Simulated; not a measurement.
`COC[SiH2]C` + `[PH2][GaH2]` → `COC[SiH2]P` + `[CH3][GaH2]`  (redistribution)

Program: an electronic-structure code. Geometries: PBE0-D4/def2-TZVP. ΔE: electronic, gas phase. CBS: MP2 limit from def2 TZ/QZ plus the TZ coupled-cluster correction, frozen cores. Functionals use def2-TZVPP. B3LYP here is the variant with VWN-RPA as its local correlation; programs differ in this. For Ga outer-core shells are correlated without core-valence functions, which leaves a few kJ/mol of doubt a bond. Scalar relativity is left out up to krypton. One conformer a species, not always the lowest.

**Question.** Is it downhill or uphill in electronic energy at CCSD(T)/CBS, and by how much? (An estimate is asked.)

**Answer.** The program gave: Uphill: ΔE = +7.8 kcal/mol.

**Question.** What do these levels give: r2SCAN-D4, PBE0-D4, ωB97M-V, B2PLYP, PBE, r2SCAN, PBE0, B3LYP, MP2/def2-TZVPP, SCS-MP2/def2-TZVPP, CCSD(T)/def2-TZVPP, MP2/def2-QZVPP? (Estimate.)

**Answer.** The calculation gave: r2SCAN-D4 9.0, PBE0-D4 8.6, ωB97M-V 8.6, B2PLYP 8.2, PBE 8.3, r2SCAN 9.0, PBE0 8.3, B3LYP 8.3, MP2/def2-TZVPP 7.8, SCS-MP2/def2-TZVPP 7.7, CCSD(T)/def2-TZVPP 8.1, MP2/def2-QZVPP 7.6 kcal/mol.

Largest T1 diagnostic among the species: 0.014.

Wall times of runs on species here (6 to 15 atoms): PBE0-D4/def2-TZVPP single point (4 runs), 1.6 to 6 s each; CCSD(T)/def2-TZVPP single point (4 runs), 17 s to 9.5 min each. They ran on 2 to 4 threads of various Arm Neoverse and Intel Xeon processors (where recorded). Some hosts were shared, so the times are rough. The program was a development build.
